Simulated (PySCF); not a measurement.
Zero-point energy (kcal/mol) of eight halogen compounds: PBE-D3(BJ) beside B3LYP-D3(BJ), computed with PySCF for isolated molecules in the bases named; differences from unrounded values. The eight are the first of their class met in an unordered collection, after screening for sound electronic states; none was chosen by its value. Each level has its own optimised geometry.

| molecule | basis | B3LYP-D3(BJ) | PBE-D3(BJ) | difference |
|---|---|---|---|---|
| C₃H₄ClF, SMILES F/C(Cl)=C\C | def2-SVP | 39.60 | 38.54 | -1.06 |
| C5H5F, SMILES C=C=C/C=C/F | def2-SVP | 51.09 | 49.66 | -1.43 |
| (E)-1-bromo-2-fluoroprop-1-ene (C3H4BrF), SMILES C/C(F)=C\Br | def2-SVP | 39.20 | 38.13 | -1.07 |
| C5H7F, SMILES C#C[C@H](F)CC | def2-SVP | 66.19 | 64.32 | -1.87 |
| (E)-1,2-dichloro-1,2-difluoroethene (C₂Cl₂F₂), SMILES F/C(Cl)=C(/F)Cl | def2-SVP | 11.65 | 11.30 | -0.36 |
| (Z)-1-bromobut-1-en-3-yne (C₄H₃Br), SMILES C(=C/C#C)/Br | def2-SVP | 32.53 | 31.55 | -0.98 |
| 1-bromo-1-fluorocyclopropane (C3H4BrF), SMILES C1(CC1)(Br)F | def2-SVP | 39.65 | 38.58 | -1.07 |
| trans-1,3,3,3-tetrafluoropropene (C3H2F4), SMILES F/C=C/C(F)(F)F | def2-SVP | 31.43 | 30.43 | -1.00 |

PBE-D3(BJ) lies below B3LYP-D3(BJ) in 8 and above it in 0 of the eight; the mean signed difference is -1.10 and the largest -1.87 kcal/mol.
